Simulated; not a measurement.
Results of a calculation; reference values are marked as such.
Bk3+, configuration [Rn] 5f8.

Level of theory: Dirac Kohn-Sham, PBE, spin-unpolarised, spherical densities, point nucleus; open shells fill j = l - 1/2 first (a radial shooting solver on a logarithmic mesh with Libxc functionals).

Energy parts (hartree):
part                       energy
total                 -32227.6866
kinetic                40874.2616
electron-nucleus      -84399.4506
Hartree                11825.8662
exchange-correlation    -528.3638

Orbitals (lengths in bohr, moments of r in powers of bohr):
orbital	occ.	eigenvalue (hartree)	<r>	<1/r>	<r^2>
1s1/2	2	-4852.319	0.01257	136.2	0.0002239
2s1/2	2	-925.6481	0.05193	34.81	0.003270
2p1/2	2	-893.6541	0.04175	34.64	0.002228
2p3/2	4	-709.8147	0.05271	24.24	0.003388
3s1/2	2	-238.3117	0.1356	12.56	0.02122
3p1/2	2	-223.8514	0.1270	12.44	0.01897
3p3/2	4	-180.8969	0.1467	9.677	0.02503
3d3/2	4	-158.6584	0.1261	9.581	0.01865
3d5/2	6	-150.2317	0.1317	9.058	0.02024
4s1/2	2	-63.31652	0.2933	5.385	0.09730
4p1/2	2	-56.71631	0.2909	5.265	0.09648
4p3/2	4	-45.21969	0.3288	4.319	0.1228
4d3/2	4	-34.92110	0.3234	4.144	0.1205
4d5/2	6	-32.85091	0.3344	3.960	0.1286
4f5/2	6	-19.28753	0.3190	3.712	0.1186
4f7/2	8	-18.72432	0.3243	3.643	0.1224
5s1/2	2	-15.16034	0.6013	2.426	0.4044
5p1/2	2	-12.50163	0.6218	2.310	0.4344
5p3/2	4	-9.61028	0.7019	1.952	0.5531
5d3/2	4	-5.75099	0.7732	1.733	0.6789
5d5/2	6	-5.32045	0.8008	1.661	0.7284
5f5/2	6	-1.18050	1.151	1.153	1.603
5f7/2	2	-1.12294	1.184	1.122	1.699
6s1/2	2	-3.00625	1.316	1.021	1.934
6p1/2	2	-2.21448	1.459	0.9092	2.387
6p3/2	4	-1.73761	1.693	0.7612	3.214
6d3/2	0	-0.87313	2.333	0.5406	6.184
6d5/2	0	-0.83560	2.428	0.5172	6.687
7s1/2	0	-0.86494	3.050	0.4168	10.31

The highest occupied level is 5f7/2 at -30.557 eV. For comparison, the ionisation energy in NIST's Atomic Spectra Database is 36.0 eV (semi-empirical). In exact Kohn-Sham theory the highest level is minus the ionisation energy, but local and semilocal functionals leave it too shallow, through self-interaction and a potential that decays too fast; potentials with the right tail come closer. The density falls to 0.001 e/bohr^3 at r = 3.42 bohr.

Beside tabulated values, note that spin-unpolarised runs miss the spin-polarisation part of the exchange energy of open shells.

Cost: the calculation behind this took 0.26 s of wall time on one thread (processor not recorded).
